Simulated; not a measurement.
Results of a calculation; reference values are marked as such.
N, configuration 2s2 2p3 3d2 (not the ground configuration).

Level of theory: Dirac Kohn-Sham, OLYP, spin-unpolarised, spherical densities, finite nucleus; open shells fill j = l - 1/2 first; Fermi nuclear charge, rms radius 2.5582 fm (a radial shooting solver on a logarithmic mesh with Libxc functionals).

Energy parts (hartree):
part                     energy
total                 -21.27710
kinetic                21.19542
electron-nucleus      -53.25820
Hartree                14.24568
exchange-correlation   -3.45999

Orbitals (lengths in bohr, moments of r in powers of bohr; <r^-3> diverges for s and p1/2; r(90%) holds 90 % of the orbital's charge):
| orbital | occ. | eigenvalue (hartree) | <r^-3> | r(90%) | <r> |
|---|---|---|---|---|---|
| 2s1/2 | 2 | -1.79868 | - | 1.60 | 1.019 |
| 2p1/2 | 2 | -1.45287 | - | 1.50 | 0.9056 |
| 2p3/2 | 1 | -1.45048 | 8.984 | 1.51 | 0.9066 |
| 3d3/2 | 2 | -0.03540 | 0.01991 | 9.89 | 6.228 |
| 3d5/2 | 0 | -0.03540 | 0.01990 | 9.89 | 6.229 |

The highest occupied level is 3d3/2 at -0.963 eV. Summed over all electrons, <r^2> = 99.11 bohr^2, which gives a Langevin (diamagnetic) susceptibility term of -78.5 x 10^-6 cm^3/mol. The density falls to 0.001 e/bohr^3 at r = 5.22 bohr.

Run time: the calculation behind this took 0.09 s of wall time on one thread (processor not recorded).
